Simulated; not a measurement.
The numbers below are computed, except where a source is named.
Polarisability of neutral copper, [Ar] 3d10 4s1, at imaginary frequency. Code: a radial shooting solver on a logarithmic mesh with Libxc functionals. Model: scalar-relativistic Kohn-Sham, LDA (Slater exchange, Perdew-Wang correlation), spin-polarised, spherical densities, finite nucleus; open shells are filled with parallel spins first; Fermi nuclear charge, rms radius 3.8823 fm. Response by self-consistent Sternheimer equations with the Hartree and adiabatic LDA kernel, the relativistic mass of each level held fixed and spin-orbit coupling left out.

| w (hartree) | alpha1(iw) (bohr^3) | alpha2(iw) (bohr^5) |
|---|---|---|
| 0.00266 | 39.10 | 391.0 |
| 0.0143 | 38.88 | 371.6 |
| 0.0360 | 37.70 | 327.4 |
| 0.0697 | 34.40 | 291.1 |
| 0.118 | 28.44 | 254.1 |
| 0.186 | 21.07 | 205.6 |
| 0.280 | 14.41 | 150.2 |
| 0.413 | 9.471 | 99.19 |
| 0.605 | 6.123 | 60.14 |
| 0.892 | 3.892 | 33.86 |
| 1.35 | 2.387 | 17.66 |
| 2.12 | 1.361 | 8.345 |
| 3.59 | 0.6774 | 3.395 |
| 6.94 | 0.2587 | 1.059 |
| 17.5 | 0.05657 | 0.1884 |

Static values: alpha1 = 39.11 bohr^3 (5.795 angstrom^3; uncoupled 59.55), alpha2 = 391.8 bohr^5, alpha3 = 5788 bohr^7. C6 = 249.7, C8 = 11490, triple-dipole C9 = 6781 atomic units. One-pole (London) frequency 4 C6 / (3 alpha1^2) = 0.218 hartree, against 0.190 for minus the highest occupied eigenvalue. Recommended static value: 46.5 bohr^3 (Schwerdtfeger and Nagle, 2023 table).

The run behind this took 4.2 s of wall time on one thread (processor not recorded).
